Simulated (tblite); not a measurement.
CH₃Se₂, charge -1, singlet, geometry from GFN2-xTB (a state made from the parent by changing its charge); GFN1-xTB run with tblite.

Here is a job for tblite.
```
$ tblite run mol.xyz --method gfn1 --charge -1 --spin 0 --etemp 2000 --json tblite.json --no-restart

# file mol.xyz
6

C     -2.10139081    -0.41470336     0.07274637
Se    -0.57385722     0.81486359    -0.08153348
Se     1.15377008    -0.68584014     0.05986510
H     -2.03402673    -0.93766532     1.02503713
H     -3.01751918     0.17020105     0.02080586
H     -2.05714656    -1.13111290    -0.74559625
```

What does tblite print? Leave out banner, timings and long lists.


```
xTB calculator
 | screened Coulomb repulsion
 | Coulomb electrostatics
 |  * isotropic Klopman-Ohno-Mataga-Nishimoto electrostatics
 |  * onsite third-order electrostatics
 | DFT-D3(BJ) dispersion correction

halogen bonding energy    0.0000000000000E+00 Eh
repulsion energy          5.6957328400420E-02 Eh
dispersion energy        -1.9335690335716E-03 Eh
number of electrons       2.0000000000000E+01 e
integral cutoff           2.0076194534669E+01 bohr

------------------------------------------------------------
  cycle        total energy    energy error   density error
------------------------------------------------------------
      1     -10.48896067778  -1.0543984E+01   4.6586446E-01
      2     -10.57913390690  -9.0173229E-02   2.6640798E-01
      3     -10.58495657341  -5.8226665E-03   1.5977268E-01
      4     -10.58817449754  -3.2179241E-03   1.9099200E-02
      5     -10.58848008419  -3.0558665E-04   5.7838522E-03
      6     -10.58848947294  -9.3887508E-06   4.6689928E-04
      7     -10.58848968072  -2.0777916E-07   9.1376010E-05
      8     -10.58848968477  -4.0515005E-09   1.8022194E-05
------------------------------------------------------------

electronic energy        -1.0643513444139E+01 Eh
total energy             -1.0588489684772E+01 Eh

Post processing:
 | Mayer-Wiberg bond orders

[Info] JSON dump of results written to 'tblite.json'
```
